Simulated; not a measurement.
Results of a calculation; reference values are marked as such.
Problem. Valence configurations of Pa (all share [Rn]). Code: a radial shooting solver on a logarithmic mesh with Libxc functionals. Model: scalar-relativistic Kohn-Sham, r2SCAN, spin-polarised, spherical densities, finite nucleus; open shells are filled with parallel spins first (spin-orbit coupling, left out, can overturn this in heavy ions); meta-GGA in the generalised Kohn-Sham scheme; Fermi nuclear charge, rms radius 5.6995 fm. Order these by energy: 5f0.5 6d1.5 7s2 7p1; 5f0.5 6d2.5 7s1 7p1; 5f2.5 6d1 7s1.5; 5f2 7s2 7p1; 5f3 7s2; 5f2 6d3; 5f2 6d2 7s1; 5f2 6d1 7s2; 5f1.5 6d1.5 7s2; 5f1.5 6d1 7s2 7p0.5.

Solution. From the lowest, in eV above it: 5f2 6d1 7s2 0.000; 5f1.5 6d1.5 7s2 0.202; 5f2 6d2 7s1 0.386; 5f3 7s2 0.703; 5f2.5 6d1 7s1.5 0.757; 5f1.5 6d1 7s2 7p0.5 1.253; 5f2 7s2 7p1 1.710; 5f2 6d3 2.375; 5f0.5 6d2.5 7s1 7p1 3.812; 5f0.5 6d1.5 7s2 7p1 5.028. NIST lists [Rn] 5f2 6d1 7s2 as the ground configuration; this level of theory agrees among the configurations tried. The energies are those of spherical high-spin densities, not of single terms.

Cost: 10 timed runs behind this took 0.27 to 0.54 s of wall time each (median 0.33 s), on one thread (processor not recorded).
